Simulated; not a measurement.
Values are calculated unless marked as measured or tabulated.
Neutral hassium inside a hard spherical wall (all orbitals vanish at R), configuration held at [Rn] 5f14 6d6 7s2 and not refilled when levels cross. Code: a radial shooting solver on a logarithmic mesh with Libxc functionals. Model: scalar-relativistic Kohn-Sham, PBE, spin-polarised, spherical densities, point nucleus; open shells are filled with parallel spins first (spin-orbit coupling, left out, can overturn this in heavy ions). Eigenvalues in eV for spin up, with the zero of energy where the potential of the charges vanishes at infinity; a dash marks a level that is unbound or too diffuse for the functional's potential to be trusted. A positive occupied level is held by the wall or, in an anion where self-interaction has pushed it up, behind a barrier. The pressure on the wall is -dE/dV.

[
 {"R (bohr)": "free", "E (hartree)": "-42625.0433", "kinetic (hartree)": "55473.886", "e(6p)": "-47.672", "e(5f)": "-42.840", "e(7s)": "-8.431", "e(6d)": "-5.943", "e(7p, empty)": "-1.299", "e(7d, empty)": "-", "pressure (GPa)": "0"},
 {"R (bohr)": "20", "E (hartree)": "-42625.0433", "kinetic (hartree)": "55473.886", "e(6p)": "-47.672", "e(5f)": "-42.840", "e(7s)": "-8.431", "e(6d)": "-5.943", "e(7p, empty)": "-1.299", "e(7d, empty)": "-", "pressure (GPa)": "< 0.0001"},
 {"R (bohr)": "15", "E (hartree)": "-42625.0433", "kinetic (hartree)": "55473.886", "e(6p)": "-47.672", "e(5f)": "-42.840", "e(7s)": "-8.431", "e(6d)": "-5.943", "e(7p, empty)": "-1.295", "e(7d, empty)": "1.384", "pressure (GPa)": "< 0.0001"},
 {"R (bohr)": "10", "E (hartree)": "-42625.0432", "kinetic (hartree)": "55473.888", "e(6p)": "-47.659", "e(5f)": "-42.826", "e(7s)": "-8.421", "e(6d)": "-5.931", "e(7p, empty)": "-1.181", "e(7d, empty)": "2.867", "pressure (GPa)": "0.00447"},
 {"R (bohr)": "7", "E (hartree)": "-42625.0352", "kinetic (hartree)": "55473.962", "e(6p)": "-47.320", "e(5f)": "-42.479", "e(7s)": "-8.154", "e(6d)": "-5.633", "e(7p, empty)": "-0.257", "e(7d, empty)": "6.829", "pressure (GPa)": "0.527"},
 {"R (bohr)": "5", "E (hartree)": "-42624.9137", "kinetic (hartree)": "55474.755", "e(6p)": "-45.027", "e(5f)": "-40.049", "e(7s)": "-6.049", "e(6d)": "-3.584", "e(7p, empty)": "4.184", "e(7d, empty)": "17.707", "pressure (GPa)": "17.3"},
 {"R (bohr)": "2", "E (hartree)": "-42602.4710", "kinetic (hartree)": "55567.712", "e(6p)": "17.562", "e(5f)": "26.186", "e(7s)": "134.30", "e(6d)": "78.408", "e(7p, empty)": "201.28", "e(7d, empty)": "277.31", "pressure (GPa)": "32300"},
 {"R (bohr)": "1.5", "E (hartree)": "-42536.4825", "kinetic (hartree)": "55810.020", "e(6p)": "133.58", "e(5f)": "113.60", "e(7s)": "407.33", "e(6d)": "231.90", "e(7p, empty)": "529.82", "e(7d, empty)": "647.80", "pressure (GPa)": "282000"}
]

Run times: 8 timed runs behind this took 0.4 to 0.49 s of wall time each (median 0.47 s), on one thread (processor not recorded).
